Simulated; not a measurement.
PBE against CCSD(T) for InH2, multiplicity 2. Each level is taken at its own relaxed geometries (where no basis is named, def2-TZVP with def2 ECPs; correlated levels with the program's default frozen cores; DFT functionals carry a dispersion term only where D3 is named).

The structure compared is the lowest at CCSD(T) among those that both levels reach and that pass the checks made (modes over 15 cm⁻¹, clear bonding, no singlet with degenerate open orbitals and, where defined, T1 under 0.022 for singlets or 0.03 for open shells and <S²> within 0.1 of the pure value). Its geometry at CCSD(T):

```xyz
3

In    -0.4458     0.0000     0.0000
H      0.4211     0.0000     1.5211
H      0.4211     0.0000    -1.5211
```
Charge 0, spin multiplicity 2.

```json
[
 {"quantity": "mean In–H bond (Å)", "HF": "1.757", "PBE": "1.780", "CAM-B3LYP": "1.753", "MP2": "1.731", "CCSD(T)": "1.751", "PBE − CCSD(T)": "+0.029"},
 {"quantity": "highest mode (cm⁻¹)", "HF": "1762", "PBE": "1600", "CAM-B3LYP": "1709", "MP2": "1816", "CCSD(T)": "1736", "PBE − CCSD(T)": "-136"},
 {"quantity": "harmonic zero-point energy (kcal/mol)", "HF": "5.94", "PBE": "5.29", "CAM-B3LYP": "5.69", "MP2": "6.02", "CCSD(T)": "5.76", "PBE − CCSD(T)": "-0.47"}
]
```

The ab initio and DFT runs are unrestricted. Only some starts were tried; other isomers or loose complexes may lie lower. Modes are matched by rank, not by symmetry. 

CCSD(T) is a level with limits of its own, so these are differences from it and not errors. Differences are taken before rounding.
Like structures have the same bonds, angles within 12° and torsions within 30°; open shells and d-metal species must also agree within 0.045 Å and 12 % in the top mode, and such a diatomic may not be both longer by over 0.015 Å and stiffer by over 3 % at one level, to screen out the grossest mismatches of electronic state.
Spin–orbit coupling is left out, which matters for heavy atoms.
CCSD(T): Frozen orbitals beyond the core potentials: 4.
Bonds are judged by distance (1.2 times the sum of covalent radii, 1.32 for bridging hydrogen, 1.5 where pieces are held stiffly; atoms across a flat four-ring of two O, N, S or halogen bridges, and doubly bridged s-block atoms, are not joined).
